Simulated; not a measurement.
`C#[C][GeH2][GaH2]` + H₂Te → `[GaH2][GeH2][TeH]` + acetylene  (ligand exchange at a Ge–C bond)

Gas-phase electronic energies from the program, PBE0-D4/def2-TZVP geometries. CCSD(T)/CBS is the MP2 limit (def2-TZVPP, def2-QZVPP) plus CCSD(T) − MP2 in def2-TZVPP, frozen cores. This one scheme is used for every species. Functionals use def2-TZVPP. def2 core potentials past Kr. For Ga, Ge, Te outer-core shells are correlated without core-valence functions, which leaves a few kJ/mol of doubt a bond. Scalar relativity is left out up to krypton.

```
             level  ΔE (kJ/mol)
         r2SCAN-D4        -53.4
            B97M-V        -43.1
          BHLYP-D4        -58.4
               PBE        -54.1
      MP2/def2-SVP        -51.3
     CCSD/def2-SVP        -49.5
SCS-MP2/def2-TZVPP        -46.4
     MP2/CBS(def2)        -60.9
```

Problem. What does CCSD(T)/CBS give? (An estimate is asked.)

Solution. The calculation gave: -55.9 kJ/mol. The listed levels differ from it by 2.5, 12.8, -2.5, 1.8, 4.6, 6.4, 9.5, -5.0 kJ/mol.

Largest T1 diagnostic among the species: 0.013.

The D4 term adds −3.2 kJ/mol with B3LYP and −1.6 kJ/mol with PBE0; it sums over pairs of atoms, weighted by their polarisabilities, and B3LYP, whose exchange is more repulsive, gets the larger term. At CCSD(T), def2-SVP lies +7.6 kJ/mol from the extrapolated value and def2-TZVPP +10.5 kJ/mol. Leaving LDA and LC-ωPBE aside and taking each functional with its dispersion term where it has one, the values spread over 15.3 kJ/mol, from BHLYP-D4 to B97M-V.

CCSD(T)/CBS has its own doubt, a few kJ/mol and more with outer-core shells, so smaller differences from it don't rank the levels.

B3LYP here is the variant with VWN-RPA as its local correlation; programs differ in this.

Wall-clock times of runs on species here (3 to 9 atoms): PBE0-D4/def2-TZVPP single point (4 runs), 0.25 to 3.7 s each on 2 to 4 threads; LC-wPBE/def2-TZVPP single point (2 runs), 2.2 to 3.2 s each on 4 threads; MP2/def2-QZVPP single point (2 runs), 18 to 24 s each on 4 threads; PBE0-D4/def2-TZVP vibrational analysis (4 runs), 1.5 s to 2.8 min each on 2 to 4 threads. They ran on Arm Neoverse V1 or Arm Neoverse V2 (where recorded). Some hosts were shared, so the times are rough. The program was a development build.
